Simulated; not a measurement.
Values are calculated unless marked as measured or tabulated.
Ionisation ladder of xenon, from Xe XXIII to Xe XLIV. Each ion is in the ground configuration listed by NIST, and IE = E(next ion) - E(this ion). Code: a radial shooting solver on a logarithmic mesh with Libxc functionals. Model: scalar-relativistic Kohn-Sham, PBE, spin-unpolarised, spherical densities, point nucleus.

species,configuration,E (hartree),"IE, Delta-SCF (eV)",-e(HOMO) (eV),HOMO,<r> HOMO (bohr),"IE, NIST (eV)",kind,error (eV)
Xe XXIII,[Ar] 3d10 4s2 4p2,-7231.26192,691.02,674.15,4p,0.660,700,theory,-9.0
Xe XXIV,[Ar] 3d10 4s2 4p1,-7205.86749,725.34,708.37,4p,0.653,736,theory,-10.7
Xe XXV,[Ar] 3d10 4s2,-7179.21167,825.12,807.51,4s,0.630,818,theory,+7.1
Xe XXVI,[Ar] 3d10 4s1,-7148.88904,861.15,843.23,4s,0.625,857.0,semi-emp.,+4.2
Xe XXVII,[Ar] 3d10,-7117.24225,1499.8,1459.8,3d,0.272,1493,theory,+6.8
Xe XXVIII,[Ar] 3d9,-7062.12683,1581.6,1541.0,3d,0.268,1571,theory,+10.6
Xe XXIX,[Ar] 3d8,-7004.00263,1665.1,1623.6,3d,0.265,1653,theory,+12.1
Xe XXX,[Ar] 3d7,-6942.81277,1750.0,1707.8,3d,0.262,1742,theory,+8.0
Xe XXXI,[Ar] 3d6,-6878.50114,1836.5,1793.5,3d,0.259,1826,theory,+10.5
Xe XXXII,[Ar] 3d5,-6811.01241,1924.4,1880.8,3d,0.256,1919,theory,+5.4
Xe XXXIII,[Ar] 3d4,-6740.29211,2013.8,1969.4,3d,0.253,2023,theory,-9.2
Xe XXXIV,[Ar] 3d3,-6666.28677,2104.6,2059.6,3d,0.250,2113,theory,-8.4
Xe XXXV,[Ar] 3d2,-6588.94398,2196.8,2151.1,3d,0.247,2209,theory,-12.2
Xe XXXVI,[Ar] 3d1,-6508.21264,2290.4,2244.0,3d,0.245,2300,theory,-9.6
Xe XXXVII,[Ar],-6424.04314,2585.1,2544.0,3p,0.273,2556,theory,+29.1
Xe XXXVIII,[Ne] 3s2 3p5,-6329.04300,2669.7,2628.2,3p,0.271,2637,theory,+32.7
Xe XXXIX,[Ne] 3s2 3p4,-6230.93438,2754.8,2713.1,3p,0.269,2726,theory,+28.8
Xe XL,[Ne] 3s2 3p3,-6129.69641,2840.4,2798.5,3p,0.268,2811,theory,+29.4
Xe XLI,[Ne] 3s2 3p2,-6025.31189,2926.4,2884.2,3p,0.266,2975,theory,-48.6
Xe XLII,[Ne] 3s2 3p1,-5917.76884,3012.5,2970.2,3p,0.264,3068,theory,-55.5
Xe XLIII,[Ne] 3s2,-5807.06269,3256.7,3216.2,3s,0.271,3243,theory,+13.7
Xe XLIV,[Ne] 3s1,-5687.38124,3339.1,3298.3,3s,0.270,3333.8,semi-emp.,+5.3

Reference values: NIST Atomic Spectra Database (exp. = measured, semi-emp. = semi-empirical, theory = theoretical value adopted there). The ionisation energy per charge of the ion left behind rises most, in proportion, at Xe XXVII ([Ar] 3d10), from 33.121 to 55.547 eV. Spin polarisation and multiplet splitting are left out, so open shells lie too high by an amount that depends on their filling. Spin-orbit splitting is averaged out at the scalar-relativistic level.

Beside tabulated values, note that spin-unpolarised runs miss the spin-polarisation part of the exchange energy of open shells.

Time and hardware: 23 timed runs behind this needed 0.04 to 0.09 s of wall time each (median 0.07 s), on one thread (processor not recorded).
